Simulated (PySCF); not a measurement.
The aim was a calculation of C2H7ClSi, singlet, geometry from GFN2-xTB with WB97X/6-31G (PySCF).

Here is a job for PySCF.
```python
from pyscf import gto, scf, dft

mol = gto.Mole()
mol.atom = '''
    Si   -0.20058156   -0.22171187    0.46080281
    C     1.23550031   -1.46516200    0.46262889
    C    -1.67140914   -0.90079669   -0.53117133
    Cl    0.43271820    1.49896905   -0.41447616
    H    -0.60387887    0.11185755    1.82989465
    H     0.94523631   -2.40037188    0.93127316
    H     2.09276624   -1.07764331    1.00582478
    H     1.56631398   -1.69218619   -0.54775776
    H    -2.49049841   -0.18782007   -0.56107970
    H    -2.05092057   -1.81867953   -0.09303854
    H    -1.39163332   -1.11791208   -1.55900655
'''
mol.basis = '6-31g'
mol.verbose = 3
mol.build()

mf = dft.RKS(mol)
mf.xc = 'wb97x'
mf.omega = 0.5669
mf.kernel()
```

It wrote (shortened):

```
converged SCF energy = -830.054906261175
```

### Question
Diagnose this run.

### Answer
Omega was given in inverse ångström, but PySCF reads inverse bohr. The run ends without an error, but with the wrong result: -830.05491 Eh against -830.04374 Eh for the correct input (-7.01 kcal/mol). Mend: drop the line or give bohr^-1.
```diff
 mf.xc = 'wb97x'
-mf.omega = 0.5669
 mf.kernel()
```
